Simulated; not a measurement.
Nd XLV, 16 electrons, occupied as [Ne] 3s2 3p3.5 4p0.5 (fractional occupations, a model configuration). All-electron calculation, Dirac Kohn-Sham, PBE, spin-unpolarised, spherical densities, point nucleus; open shells fill j = l - 1/2 first. Program: a radial shooting solver on a logarithmic mesh with Libxc functionals.

Radial electron density D(r) = 4 pi r^2 rho(r):

| r (bohr) | D(r) (e/bohr) |
|---|---|
| 0.001511 | 6.364 |
| 0.001703 | 7.715 |
| 0.001921 | 9.325 |
| 0.002148 | 11.10 |
| 0.002422 | 13.32 |
| 0.002731 | 15.93 |
| 0.003079 | 18.95 |
| 0.003472 | 22.43 |
| 0.003883 | 26.11 |
| 0.004378 | 30.53 |
| 0.004936 | 35.42 |
| 0.005566 | 40.76 |
| 0.006225 | 46.06 |
| 0.007019 | 51.99 |
| 0.007914 | 57.98 |
| 0.008923 | 63.83 |
| 0.01006 | 69.25 |
| 0.01125 | 73.66 |
| 0.01269 | 77.39 |
| 0.01431 | 79.82 |
| 0.01613 | 80.76 |
| 0.01819 | 80.19 |
| 0.02034 | 78.43 |
| 0.02293 | 75.64 |
| 0.02586 | 72.57 |
| 0.02916 | 70.06 |
| 0.03287 | 69.01 |
| 0.03677 | 69.99 |
| 0.04146 | 73.43 |
| 0.04674 | 79.01 |
| 0.0527 | 85.64 |
| 0.05942 | 91.54 |
| 0.06646 | 94.53 |
| 0.07494 | 93.32 |
| 0.08449 | 86.70 |
| 0.09526 | 75.27 |
| 0.1074 | 61.21 |
| 0.1201 | 48.49 |
| 0.1355 | 38.10 |
| 0.1527 | 32.60 |
| 0.1722 | 31.45 |
| 0.1942 | 32.21 |
| 0.2172 | 32.02 |
| 0.2448 | 29.01 |
| 0.2761 | 23.18 |
| 0.3113 | 16.21 |
| 0.3482 | 10.43 |
| 0.3925 | 6.056 |
| 0.4426 | 3.499 |
| 0.499 | 2.077 |
| 0.5626 | 1.197 |
| 0.6293 | 0.6388 |
| 0.7096 | 0.2678 |
| 0.8 | 0.08697 |
| 0.902 | 0.02105 |
| 1.017 | 0.003664 |
| 1.138 | 0.0005154 |

D(r) has 3 maxima, at r = 0.0164, 0.0686, 0.204 bohr, and minima at 0.0329, 0.169 bohr, inside which lie 2.07, 10.67 electrons.

The run behind this took 0.07 s (wall time) on one thread (processor not recorded).
